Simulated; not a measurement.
A nudged elastic band was laid between two geometries of AlFH$_{4}$SiTe (8 atoms, charge 0, multiplicity 1).

Theory: RKS PBE-D4/def2-SVP.

| Item | Value |
| --- | --- |
| movable images | 5 |
| climbing image | yes |
| spring | 5.0 eV/Å² |
| optimiser | quadratic models (default) |
| start path | through a guess of the saddle point |
| force threshold | 0.05 eV/Å |
| iteration limit | 60 |
| end points | relaxed |

Image 0:

```xyz
8
Properties=species:S:1:pos:R:3
F -0.242 -0.723 2.221
Al -0.281 -0.550 0.544
Si 0.841 1.350 -0.514
Te -1.550 -2.328 -0.756
H 0.746 1.237 -2.014
H 0.201 2.649 -0.097
H 2.298 1.405 -0.133
H -1.921 -3.098 0.694
```

Image 6:

```xyz
8
Properties=species:S:1:pos:R:3
F -1.168 -0.133 2.212
Al -1.038 0.603 0.696
Si 1.131 0.551 -0.372
Te -0.440 -1.435 -1.234
H -2.195 1.561 0.175
H 1.372 1.285 -1.669
H 2.408 -0.131 0.041
H 0.022 -2.357 0.095
```

**Question.** What changes between the two ends?

**Answer.** Bonds broken: Si3–H5. Bonds formed: Al2–H5, Si3–Te4.

**Question.** What energy profile does the band end with?

**Answer.** The run converged. The highest image is number 4 of 0 to 6, 157.4 kJ/mol above the first end and 114.4 kJ/mol above the last; the last end lies 43.0 kJ/mol above the first. A vibrational analysis at the climbing image gives one clearly imaginary mode, 440i cm⁻¹: a first-order saddle point. The orbitals stay closed-shell, which can raise the energy where a bond breaks towards radicals; this wasn't checked here.

```tsv
image	path coordinate (Å)	energy (kJ/mol)	Si3–H5 (Å)	Al2–H5 (Å)	Si3–Te4 (Å)
0	0.00	0.0	1.51	3.28	4.39
1	1.45	0.8	1.51	3.28	4.39
2	2.91	14.7	1.51	3.15	4.11
3	4.36	51.1	1.54	2.57	3.88
4	5.82	157.4	2.38	1.66	3.50
5	7.18	82.4	2.93	1.59	2.85
6	8.53	43.0	3.52	1.59	2.68
```

**Question.** What is the geometry of the highest image?

**Answer.** 
```xyz
8
Properties=species:S:1:pos:R:3:forces:R:3
F -1.579 0.074 2.263 0.01 0.00 -0.01
Al -0.924 0.081 0.713 0.01 0.03 0.00
Si 1.205 0.851 -0.108 -0.02 -0.01 0.00
Te -0.838 -1.863 -0.968 0.01 -0.01 0.01
H -1.109 1.319 -0.372 0.01 -0.01 0.01
H 1.282 2.285 -0.596 0.00 0.01 0.00
H 2.105 0.107 -1.078 0.00 0.00 0.00
H -0.049 -2.911 0.089 -0.01 0.00 -0.01
```

**Question.** What are the harmonic wavenumbers there?

**Answer.** 440i, 82, 139, 198, 226, 291, 335, 436, 457, 527, 543, 688, 842, 954, 1659, 2046, 2095, 2115 cm⁻¹.

The band took 14 iterations and about 2.1 core-minutes.

Run time: 66 s on 2 threads of Intel(R) Xeon(R) 6975P-C (Granite Rapids), with other jobs on the host, peak memory 0.16 GiB.
